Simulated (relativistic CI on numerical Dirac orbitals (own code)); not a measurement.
## Slater and spin-orbit integrals, U⁷⁺

Computed by Dirac-Coulomb-Breit CI, KLI orbitals optimised for each configuration, a model potential for QED, unscaled Slater integrals (own radial code, finite nucleus).

Slater integrals F^k, G^k are unscaled and averaged over j, outside the closed core [Xe] 4f14 5d10; ζ comes from projecting the Hamiltonian with its Breit term on Σ l·s of the shell.

- 6s2 6p5: ζ(6p) = 64625 cm⁻¹; <r>(6p) = 1.603, <r^2>(6p) = 2.859 (bohr units).
- 6s2 6p4 5f: F^2(6p,6p) = 67009, ζ(6p) = 63227, F^2(6p,5f) = 63344, G^2(6p,5f) = 41413, G^4(6p,5f) = 31346, ζ(5f) = 2119.8 cm⁻¹; <r>(6p) = 1.615, <r^2>(6p) = 2.902, <r>(5f) = 1.213, <r^2>(5f) = 1.71 (bohr units).
- 6s2 6p4 6d: F^2(6p,6p) = 67684, ζ(6p) = 65437, F^2(6p,6d) = 55681, G^1(6p,6d) = 62016, G^3(6p,6d) = 40021, ζ(6d) = 4642.6 cm⁻¹; <r>(6p) = 1.597, <r^2>(6p) = 2.838, <r>(6d) = 2, <r^2>(6d) = 4.455 (bohr units).

Averages of the first 10 configurations, taken without configuration mixing, which lowers the lowest level and can move excited configurations by several eV; other configurations of the list can lie among them:

| Configuration | Parity | States | Average energy above the lowest level (eV) |
| --- | --- | --- | --- |
| 6s2 6p5 | odd | 6 | 4.7 |
| 6s2 6p4 5f | odd | 210 | 20.3 |
| 6s 6p6 | even | 2 | 36.5 |
| 6s2 6p4 6d | even | 150 | 37.5 |
| 6s2 6p3 5f 6d | even | 2800 | 52.8 |
| 6s2 6p4 6f | odd | 210 | 65.5 |
| 6s 6p5 6d | odd | 120 | 68.4 |
| 6s2 6p4 7s | even | 30 | 46.5 |
| 6s2 6p3 5f 7s | even | 560 | 61.1 |
| 6s 6p5 5f | even | 168 | 50.6 |

The calculation behind this needed 2.2 s (wall time) on one thread of AMD EPYC 7R43 (Zen 3). The host was shared with other jobs.
